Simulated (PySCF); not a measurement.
Compound: WCp(SH)(CO)3, C8H6O3SW (singlet state).
Geometry (PBE0-D3(BJ)/def2-SVP, Å), atoms numbered from 1 in this order:
```
atom  x, y, z in Å
W1    -0.1196    0.1308   -0.4974
C2    -0.8065    0.5146    1.6823
C3     0.5257    1.0211    1.6149
C4     1.3918   -0.0788    1.3858
C5     0.6169   -1.2626    1.2921
C6    -0.7498   -0.8992    1.4804
H7    -1.7015    1.0962    1.8977
H8     0.8273    2.0595    1.7406
H9     2.4674   -0.0126    1.2381
H10    0.9993   -2.2688    1.1289
H11   -1.5945   -1.5856    1.5122
S12    2.0504    0.5168   -1.7279
H13    2.3749   -0.7416   -2.1015
C14   -0.3709    1.8610   -1.4838
O15   -0.5248    2.8707   -2.0048
C16   -2.0363    0.0878   -1.0557
O17   -3.1361    0.0618   -1.3899
C18   -0.1397   -1.2668   -1.9242
O19   -0.1366   -2.1106   -2.7033
```

ESP-fitted charges (e) from the PBE0/pcSseg-1 (def2-TZVP on W) density (PySCF), one withheld:

```
atom                       bonded to   charge
  W1  C2 C3 C4 C5 C6 S12 C14 C16 C18  -0.0047
  C2                     W1 C3 C6 H7  -0.1972
  C3                     W1 C2 C4 H8  -0.1497
  C4                     W1 C3 C5 H9  +0.0170
  C5                    W1 C4 C6 H10  -0.2732
  C6                    W1 C2 C5 H11  -0.0068
  H7                              C2  +0.1691
  H8                              C3  +0.1901
  H9                              C4  +0.1326
 H10                              C5  +0.2058
 H11                              C6  +0.1371
 S12                          W1 H13        ?
 H13                             S12  +0.1955
 C14                          W1 O15  +0.2563
 O15                             C14  -0.2051
 C16                          W1 O17  +0.2211
 O17                             C16  -0.2161
 C18                          W1 O19  +0.1537
 O19                             C18  -0.1845
```

(1) What is the charge on S12?

(2) Add each hydrogen's charge to the atom that carries it.

(3) Across which bond do the charges differ most?

(4) Take the bonds between elements whose Pauling electronegativities differ by more than 0.25. In how many does the more electronegative atom carry the lower charge?

(5) How much positive and how much negative charge does this set hold in all?

Answers

(1) The charges add up to the total charge, 0. The others sum to +0.4410, which leaves -0.4410 e for S12 (sulfur bonded to W and H); the computed value is -0.4411, the difference coming from rounding.

(2) C2 -0.0281, C3 +0.0404, C4 +0.1496, C5 -0.0674, C6 +0.1303, S12 -0.2456. Atoms without hydrogen keep their charges.

(3) H13–S12: +0.1955 on H13 against -0.4411 on S12, a difference of 0.6366 e. The lower charge is on the more electronegative element of the two (Pauling values: S 2.58, H 2.20).

(4) In 9 of 9.

(5) +1.6783 e on 10 atoms and -1.6784 e on 9.

The ESP scheme fits charges at the nuclei, held to the total charge, to the electrostatic potential on points at 1.4 to 2.0 times the van der Waals radii. Geometry: PBE0-D3(BJ)/def2-SVP; no solvent, vibrations or thermal averaging. Atoms past krypton carry effective core potentials; spin–orbit coupling is left out.

The run behind these numbers computed NMR shieldings as well. Time: 94 s wall, 3.4 min CPU (with the writing of density and orbital grids); peak memory 2.2 GiB. Hardware: Intel Xeon Platinum 8375C at 2.90 GHz, 2 threads, on a shared host.
